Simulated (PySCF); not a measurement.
# Ionisation energy of Am⁷⁸⁺ by level of theory

Am⁷⁸⁺ [Ne] 3s2 3p5 [3p1/2^2 3p3/2^3, M_J = 3/2] → Am⁷⁹⁺ [Ne] 3s2 3p4 [3p1/2^2 3p3/2^2, M_J = 2], as a difference of total energies. Computed with PySCF 2.14 in an even-tempered Gaussian basis (17 s from 31 bohr⁻², ratio 2.4; 15 p from 41 bohr⁻², ratio 2.4; 4 d from 140 bohr⁻², ratio 2.6; 4 f from 210 bohr⁻², ratio 2.6), with the two-component X2C-1e Hamiltonian. Correlated levels: 1s2 frozen; the 50 highest virtual spinors dropped. "Screened" scales the spin-orbit matrix elements by Boettger's factors to mimic the two-electron term; Breit and QED terms are absent.

```
                    method  ionisation energy (eV)
           GHF (spin-free)                 10979.5
          GMP2 (spin-free)                 10980.9
 GHF (screened spin-orbit)                 10661.4
GMP2 (screened spin-orbit)                 10662.8
```

Breit and QED terms and the two-electron picture change are absent.

The spin-free rows relax to the high-spin LS determinant and lack the spin-orbit shift.

The labels give the starting determinants; with spin-orbit coupling the two ends relaxed to ⟨J²⟩ = 3.75, ⟨L²⟩ = 2.15, ⟨S²⟩ = 0.90 and ⟨J²⟩ = 6.00, ⟨L²⟩ = 3.42, ⟨S²⟩ = 1.47.

For comparison: 10650 ± 120 eV (theoretical estimate listed by NIST; NIST Atomic Spectra Database, ionization energies).
